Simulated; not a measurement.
A geometry optimisation was started from the structure below. C2H8F2Si2 (intended: SMILES FC[SiH]([SiH3])CF), torsions set: F1-C2-Si3-Si4 = 180 deg, Si4-Si3-C5-F6 = 120 deg, C2-Si3-Si4-H10 = 0 deg.

```xyz
14

F      0.1161     2.7400     0.3311
C     -0.2607     1.5404     0.9034
Si     0.5447     0.1297    -0.0170
Si    -0.0642    -1.8095     0.9081
C      0.0087     0.1615    -1.8052
F     -0.8560     1.2192    -2.0111
H      0.0599     1.5201     1.9653
H     -1.3635     1.4349     0.8480
H      2.0064     0.2688     0.0563
H     -0.9661    -1.5479     2.0393
H     -0.7538    -2.6330    -0.0959
H      1.1340    -2.5151     1.3858
H      0.8997     0.2807    -2.4550
H     -0.5051    -0.7899    -2.0531
```
Charge 0, spin multiplicity 1.

What does the optimisation end at, by PBE0/def2-TZVP, restricted as run?

After 29 energy evaluations the energy has fallen by 8.38 kcal/mol and the intended bonds are there. The end point (C1): minimum. The set torsions now read 179, 53, 55°.

Final geometry:
Bonds (Å): F1–C2 1.393, C2–Si3 1.899, C2–H7 1.095, C2–H8 1.095, Si3–Si4 2.347, Si3–C5 1.899, Si3–H9 1.491, Si4–H10 1.487, Si4–H11 1.488, Si4–H12 1.488, C5–F6 1.394, C5–H13 1.095, C5–H14 1.095; angles (°): F1–C2–Si3 109.9, F1–C2–H7 108.1, F1–C2–H8 108.0, Si3–C2–H7 111.8, Si3–C2–H8 111.0, H7–C2–H8 107.9, C2–Si3–Si4 110.4, C2–Si3–C5 108.8, C2–Si3–H9 108.9, Si4–Si3–C5 111.0, Si4–Si3–H9 110.5, C5–Si3–H9 107.3, Si3–Si4–H10 110.9, Si3–Si4–H11 109.6, Si3–Si4–H12 110.0, H10–Si4–H11 109.0, H10–Si4–H12 108.6, H11–Si4–H12 108.6, Si3–C5–F6 110.0, Si3–C5–H13 110.8, Si3–C5–H14 111.7, F6–C5–H13 108.0, F6–C5–H14 108.2, H13–C5–H14 108.0.

Bonds are judged by distance (1.2 times the sum of covalent radii, 1.32 for bridging hydrogen, 1.5 where pieces are held stiffly; atoms across a flat four-ring of two O, N, S or halogen bridges, and doubly bridged s-block atoms, are not joined).
